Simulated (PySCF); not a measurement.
In(F)2(Cl)(HOMe) (CH₄ClF₂InO), SMILES CO.[F][In]([F])[Cl] (of its parts, which are bonded in the computed structure), neutral, multiplicity 1. Atoms are numbered in the order given.

```xyz
10

In     0.1356     0.0318     0.3281
F     -0.2431     1.9507     0.3727
F      2.0036    -0.3958    -0.1553
Cl    -1.2133    -1.5073     1.4136
C     -0.3427     1.0916    -2.6757
O      0.0712    -0.0517    -1.9267
H      0.0329     2.0214    -2.2242
H     -1.4393     1.1074    -2.6599
H     -0.0035     0.9959    -3.7169
H      1.0345    -0.1869    -1.9942
```

The structure is a stationary point at PBE0-D3(BJ)/def2-SVP. The structure was generated by enumeration; whether it is a known compound was not checked. The def2 effective core potentials stand for the cores of In; spin–orbit coupling is left out.

These are PBE0/def2-TZVP (PySCF) values and carry that method's errors.

Isolated molecule, no solvent.

Task: Estimate the frontier levels, gap, dipole moment and polarisability. (An estimate is asked for; the answer gives what the named calculation found.)

Result: 
The highest occupied level comes out as -9.23 eV. The lowest empty level is -2.26 eV and the orbital gap is 6.98 eV. The dipole moment is 3.80 D and the quadrupole, principal values (traceless, Buckingham form, about the centre of nuclear charge) is -10.23, -6.96, 17.19 D·Å. The mean static polarisability comes out as 59.9 bohr³ (8.88 Å³) and the polarisability, principal values is 51.3, 54.0, 74.5 bohr³.
